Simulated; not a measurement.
The numbers below are computed, except where a source is named.
All-electron atom: Pr3+ in [Xe] 4f2.

Code: a radial shooting solver on a logarithmic mesh with Libxc functionals. Model: non-relativistic Kohn-Sham, revTPSS, spin-polarised, spherical densities, point nucleus; open shells are filled with parallel spins first (spin-orbit coupling, left out, can overturn this in heavy ions); meta-GGA in the generalised Kohn-Sham scheme; relativity is left out, which matters for an element this heavy.

Energy parts (eV):
part                      energy
total                 -242756.52
kinetic                242678.40
electron-nucleus      -573516.27
Hartree                 93698.07
exchange-correlation    -5616.72

Orbitals (lengths in bohr, moments of r in powers of bohr; r(90%) holds 90 % of the orbital's charge):
1s up: occ. 1; eigenvalue (eV) -39758.94; r(90%) 0.0457
1s down: occ. 1; eigenvalue (eV) -39758.94; r(90%) 0.0457
2s up: occ. 1; eigenvalue (eV) -6229.119; r(90%) 0.169
2s down: occ. 1; eigenvalue (eV) -6229.113; r(90%) 0.169
2p up: occ. 3; eigenvalue (eV) -5894.757; r(90%) 0.151
2p down: occ. 3; eigenvalue (eV) -5894.753; r(90%) 0.151
3s up: occ. 1; eigenvalue (eV) -1367.788; r(90%) 0.420
3s down: occ. 1; eigenvalue (eV) -1367.202; r(90%) 0.420
3p up: occ. 3; eigenvalue (eV) -1223.009; r(90%) 0.414
3p down: occ. 3; eigenvalue (eV) -1222.436; r(90%) 0.414
3d up: occ. 5; eigenvalue (eV) -955.4538; r(90%) 0.387
3d down: occ. 5; eigenvalue (eV) -954.9781; r(90%) 0.387
4s up: occ. 1; eigenvalue (eV) -294.6991; r(90%) 0.935
4s down: occ. 1; eigenvalue (eV) -293.1720; r(90%) 0.935
4p up: occ. 3; eigenvalue (eV) -240.2248; r(90%) 0.975
4p down: occ. 3; eigenvalue (eV) -238.6212; r(90%) 0.974
4d up: occ. 5; eigenvalue (eV) -144.8960; r(90%) 1.08
4d down: occ. 5; eigenvalue (eV) -143.1553; r(90%) 1.08
5s up: occ. 1; eigenvalue (eV) -62.1933; r(90%) 2.19
5s down: occ. 1; eigenvalue (eV) -61.3347; r(90%) 2.21
5p up: occ. 3; eigenvalue (eV) -47.0089; r(90%) 2.45
5p down: occ. 3; eigenvalue (eV) -46.3074; r(90%) 2.47
4f up: occ. 2; eigenvalue (eV) -33.6939; r(90%) 1.62
4f down: occ. 0; eigenvalue (eV) -31.9604; r(90%) 1.65
5d up: occ. 0; eigenvalue (eV) -24.5501; r(90%) 3.33
5d down: occ. 0; eigenvalue (eV) -24.1375; r(90%) 3.37
6s up: occ. 0; eigenvalue (eV) -19.7665; r(90%) 4.89
6s down: occ. 0; eigenvalue (eV) -19.5693; r(90%) 4.93

The highest occupied level is 4f up at -33.694 eV. The density falls to 0.001 e/bohr^3 at r = 3.44 bohr. The spin density at the nucleus is 0.274 e/bohr^3 (1s 0.002, 2s -0.045, 3s -1.265, 4s 0.081, 5s 1.501). Spin moment in Bohr magnetons: 2. Summed over all electrons, <r^2> = 38.81 bohr^2, which gives a Langevin (diamagnetic) susceptibility term of -30.7 x 10^-6 cm^3/mol.

Timing: the run behind this took 0.21 s (wall time) on one thread of Arm Neoverse V2. The host was shared with other jobs.
